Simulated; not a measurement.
Results of a calculation; reference values are marked as such.
All-electron atom: Ta II in [Xe] 4f14 5d3.5 6s0.5 (fractional occupations, a model configuration).

Code: a radial shooting solver on a logarithmic mesh with Libxc functionals. Model: Dirac Kohn-Sham, PBE, spin-unpolarised, spherical densities, finite nucleus; open shells are shared between the two j in proportion to 2j + 1; Fermi nuclear charge, rms radius 5.3507 fm.

Energy parts (eV):
part                       energy
total                  -425130.72
kinetic                 477029.81
electron-nucleus      -1059710.98
Hartree                 166181.39
exchange-correlation     -8630.94

Orbitals (lengths in bohr, moments of r in powers of bohr; <r^-3> diverges for s and p1/2):
orbital  occ.  eigenvalue (eV)  <r^-3>      <r>  small-component weight
1s1/2       2        -67260.28       -  0.01867                7.56e-02
2s1/2       2        -11553.89       -  0.07835                1.71e-02
2p1/2       2        -11044.32       -  0.06487                1.72e-02
2p3/2       4        -9774.178   15570  0.07271                1.55e-02
3s1/2       2        -2651.311       -   0.2043                5.61e-03
3p1/2       2        -2424.357       -   0.1943                5.55e-03
3p3/2       4        -2150.921    3502   0.2088                5.09e-03
3d3/2       4        -1766.982   604.1   0.1829                4.97e-03
3d5/2       6        -1707.422   516.3   0.1874                4.84e-03
4s1/2       2        -545.3163       -   0.4587                1.84e-03
4p1/2       2        -451.6656       -   0.4644                1.75e-03
4p3/2       4        -388.7095   806.7   0.4975                1.57e-03
4d3/2       4        -234.6642   121.3   0.5164                1.38e-03
4d5/2       6        -223.0973   101.5   0.5279                1.33e-03
4f5/2       6         -31.7668   17.76   0.6343                9.12e-04
4f7/2       8         -29.7853   16.91   0.6453                8.91e-04
5s1/2       2         -78.8399       -    1.103                3.96e-04
5p1/2       2         -51.7883       -    1.223                3.21e-04
5p3/2       4         -43.0958   108.9    1.331                2.73e-04
5d3/2     1.4         -10.1229   6.694    2.104                1.12e-04
5d5/2     2.1          -9.5120   5.350    2.187                1.03e-04
6s1/2     0.5         -11.1900       -    3.115                5.05e-05
6p1/2       0          -6.8371       -    3.922                3.10e-05
6p3/2       0          -6.1670   8.538    4.233                2.70e-05

The highest occupied level is 5d5/2 at -9.512 eV. The density falls to 0.001 e/bohr^3 at r = 4.31 bohr. Summed over all electrons, <r^2> = 52.70 bohr^2, which gives a Langevin (diamagnetic) susceptibility term of -41.7 x 10^-6 cm^3/mol. The electron density at the nucleus is 1.313e+06 e/bohr^3.

Time and hardware: the calculation behind this took 0.18 s of wall time on one thread of Arm Neoverse V2. The host was shared, so the time is rough.
